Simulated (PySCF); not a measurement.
The PySCF input:
```python
from pyscf import gto, scf, dft

mol = gto.M(
    atom='''
Ge   -0.00059285   -0.00984996    0.71845420
Cl    1.03004534    1.30072876   -0.65763687
Cl   -1.02892939   -1.28218766   -0.69474750
''',
    basis='3-21g',
    verbose=4,
)

mf = dft.RKS(mol)
mf.xc = 'b3lyp'
mf.kernel()
```

Predict the HOMO energy from B3LYP/3-21G (PySCF).

-7.99 eV

Work out the nuclear repulsion energy, which depends only on the nuclear charges and positions, not on the functional.

312.6202 Eh
